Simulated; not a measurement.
A nudged elastic band was laid between two geometries of CH$_{7}$BBrGeN (12 atoms, charge 0, multiplicity 1).

All numbers below come from RKS PBE-D4/def2-SVP.

```yaml
movable_images: 9
climbing_image: yes
spring: 5.0 eV/Å²
optimiser: quadratic models (default)
start_path: IDPP
force_threshold: 0.05 eV/Å
iteration_limit: 60
end_points: relaxed
```

First end point:

```xyz
12
Properties=species:S:1:pos:R:3
C -1.005 -0.157 1.147
N -0.257 0.064 -0.092
Ge 1.618 -0.250 -0.043
B -0.900 0.487 -1.258
Br 0.127 0.767 -2.892
H -2.076 0.074 0.984
H -0.635 0.489 1.972
H -0.930 -1.212 1.490
H 2.372 1.061 -0.360
H 1.985 -1.382 -1.029
H 1.873 -0.689 1.424
H -2.095 0.693 -1.310
```

Last end point:

```xyz
12
Properties=species:S:1:pos:R:3
C -1.024 -0.754 0.699
N -0.183 0.128 -0.107
Ge 1.676 -0.153 0.085
B -0.638 1.127 -0.980
Br -2.533 1.483 -1.245
H -2.093 -0.529 0.523
H -0.815 -0.629 1.784
H -0.847 -1.822 0.444
H 2.410 0.856 -0.820
H 1.967 -1.622 -0.322
H 2.023 0.044 1.585
H 0.136 1.815 -1.611
```

(1) Which bonds break or form, and what moves?

(2) What energy profile does the band end with?

(3) What is the geometry of the highest image?

(4) What are the harmonic wavenumbers there?

The band took 16 iterations and about 10 core-minutes.

## Answers

(1) No bond is made or broken. The dihedral Ge3–N2–B4–Br5 goes from 0 to 180°.

(2) The run converged. The highest image is number 5 of 0 to 10, 1.04 eV above the first end and 1.05 eV above the last; the last end lies 0.01 eV below the first. A vibrational analysis at the climbing image gives one clearly imaginary mode, 258i cm⁻¹: a first-order saddle point.

```tsv
image	path coordinate (Å)	energy (eV)	dihedral Ge3–N2–B4–Br5 (°)
0	0.00	0.00	0
1	0.76	0.02	3
2	1.52	0.08	15
3	2.28	0.34	35
4	3.04	0.78	52
5	3.81	1.04	69
6	4.59	0.80	94
7	5.37	0.41	120
8	6.15	0.12	148
9	6.93	0.01	172
10	7.71	-0.01	180
```

(3) 
```xyz
12
Properties=species:S:1:pos:R:3
C -1.024 -0.668 0.856
N -0.240 0.345 0.139
Ge 1.624 0.122 0.188
B -0.781 0.884 -1.074
Br -0.777 -0.148 -2.744
H -2.054 -0.297 1.047
H -0.568 -0.877 1.846
H -1.110 -1.635 0.305
H 2.235 1.302 -0.605
H 2.054 -1.242 -0.427
H 2.008 0.173 1.690
H -1.290 1.984 -1.188
```

(4) 258i, 63, 121, 147, 177, 206, 338, 517, 585, 601, 625, 775, 806, 829, 851, 989, 1056, 1087, 1105, 1272, 1399, 1412, 1432, 2052, 2084, 2112, 2546, 2910, 2996, 3035 cm⁻¹.

Time of the run: 5.2 min on 2 threads of AMD EPYC 9R14 (Zen 4), on a shared host, peak memory 0.25 GiB.
